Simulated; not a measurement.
# Ligand exchange: C3H9BO2 + GeH2(GeH3)F → C2H7BO2 + GeH(CH3)(GeH3)F

Species: C3H9BO2 `CCB(O)OC`, singlet; GeH2(GeH3)F, singlet; C2H7BO2 (ethylboronic acid) `CCB(O)O`, singlet; GeH(CH3)(GeH3)F, singlet. The partners trade CH3 for H: O–CH3 and Ge–H bonds give way to O–H and Ge–CH3.

Shapes, held fixed at every level: PBE0-D4/def2-TZVP. Flexible molecules stand in one conformer, not always the lowest. Programs: an electronic-structure code. Electronic energies: no zero-point or thermal term.

```csv
level,kind,ΔE (kJ/mol),less CCSD(T)/def2-TZVPP
HF/def2-TZVPP,Hartree–Fock,-82.0,+14.8
r2SCAN-D4/def2-TZVPP,meta-GGA,-95.2,+1.6
PBE0-D4/def2-TZVPP,global hybrid,-94.9,+1.9
wB97M-V/def2-TZVPP,range-separated hybrid,-93.7,+3.1
B2PLYP/def2-TZVPP,double hybrid,-93.3,+3.5
MP2/def2-TZVPP,perturbation theory,-104.5,-7.7
CCSD(T)/def2-TZVPP,coupled cluster or CI,-96.8,0.0
```

The highest level, CCSD(T)/def2-TZVPP, gives ΔE = -96.8 kJ/mol; the levels span -104.5 to -82.0. The column of differences is taken from that level and isn't an error. No measured value is set beside it here. Relativity is left out for Ge. Outer-core shells of Ge are correlated, in sets that cover them unevenly.

Time and hardware: 22 timed runs behind this (inputs of 8 to 15 atoms) took 1.8 s to 4.5 min of wall time each (median 7.5 s), on 2 to 4 threads of various AMD EPYC, Arm Neoverse and Intel Xeon processors, plus one NVIDIA H100 GPU for 6 of the runs. The hosts and some GPUs were shared with other jobs. The program was a development build.
